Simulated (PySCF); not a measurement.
## Where the electron goes

Au(C2H4)Cl, C2H4AuCl (singlet state).
Structure used (PBE0-D3(BJ)/def2-SVP), in Å, numbered top down from 1:
```
atom  x, y, z in Å
Au1    0.0005    0.0025   -1.3213
C2    -0.6252    0.2990    0.7231
C3     0.6243   -0.3020    0.7225
H4    -0.7287    1.3791    0.8683
H5    -1.5340   -0.2946    0.8647
H6     0.7277   -1.3826    0.8637
H7     1.5331    0.2910    0.8671
Cl8    0.0022    0.0075   -3.5881
```

Computed with PySCF 2.14.0, density-fitted response routines, TDDFT CAM-B3LYP/def2-SVPD, vertical, gas phase, core orbitals frozen in the response, def2 core potentials past Kr. Spin–orbit coupling is left out.

Kohn–Sham orbitals with the atoms that hold most of them (Löwdin shares over 4%, at most four atoms; ? is withheld):

| orbital | ε (eV) | atoms |
| --- | --- | --- |
| LUMO+2 | 1.14 | Au1 64%, Cl8 11%, C2 5%, C3 5% |
| LUMO+1 | 0.61 | Au1 33%, C2 17%, C3 17%, Cl8 16% |
| LUMO | ? | ? |
| HOMO | -8.91 | Cl8 80%, Au1 18% |
| HOMO-1 | -9.09 | ? |
| HOMO-2 | -9.69 | Au1 52%, Cl8 41% |
| HOMO-3 | -10.67 | Au1 49%, Cl8 16%, C2 14%, C3 14% |

(1) Which atoms hold the LUMO, and with what shares?

(2) Give the leading atoms of the HOMO-1.

(3) What is the LUMO energy, and the HOMO–LUMO gap?

Results:

(1) Au1 (bonded to 2 C and Cl) 27%; C3 (bonded to Au, C and 2 H) 25%; C2 (bonded to Au, C and 2 H) 25%; Cl8 (bonded to Au) 7%. By element: carbon 50%, gold 27%, chlorine 7%.

(2) Cl8 (bonded to Au) 83%; Au1 (bonded to 2 C and Cl) 12%.

(3) ε(LUMO) = -0.88 eV; the gap is 8.04 eV (0.2953 hartree).

The HOMO–LUMO gap is 8.04 eV. Where does the response calculation put the lowest singlet, and from which orbitals?

S1 is at 4.82 eV (f = 0.0000), 3.21 eV below the gap, made of HOMO→LUMO (92%). 

Give energy, strength and leading configuration of S1, S2, S3, S6 and S7, and follow the Löwdin shares of the leading atoms from the occupied to the empty orbital.

- S1 (4.82 eV, f 0.0000), HOMO→LUMO (92%): Cl8 80% → 7%, Au1 18% → 27%, C3 at most 3% → 25%; the Löwdin share of gold is 18% in HOMO and 27% in LUMO
- S2 (5.15 eV, f 0.029), HOMO-2→LUMO (90%): Au1 52% → 27%, Cl8 41% → 7%, C3 at most 4% → 25%; the Löwdin share of gold is 52% in HOMO-2 and 27% in LUMO
- S3 (5.56 eV, f 0.127), HOMO-1→LUMO (91%): Cl8 83% → 7%, Au1 12% → 27%, C3 at most 4% → 25%; the Löwdin share of gold is 12% in HOMO-1 and 27% in LUMO
- S6 (6.18 eV, f 0.013), HOMO→LUMO+1 (78%): Cl8 80% → 16%, Au1 18% → 33%, C2 at most 3% → 17%; the Löwdin share of gold is 18% in HOMO and 33% in LUMO+1
- S7 (6.44 eV, f 0.018), HOMO-1→LUMO+1 (79%): Cl8 83% → 16%, Au1 12% → 33%, C2 at most 4% → 17%; the Löwdin share of gold is 12% in HOMO-1 and 33% in LUMO+1

The TDDFT CAM-B3LYP/def2-SVPD run behind this (8 atoms in its input) took 15 s of wall time on one thread (processor not recorded).
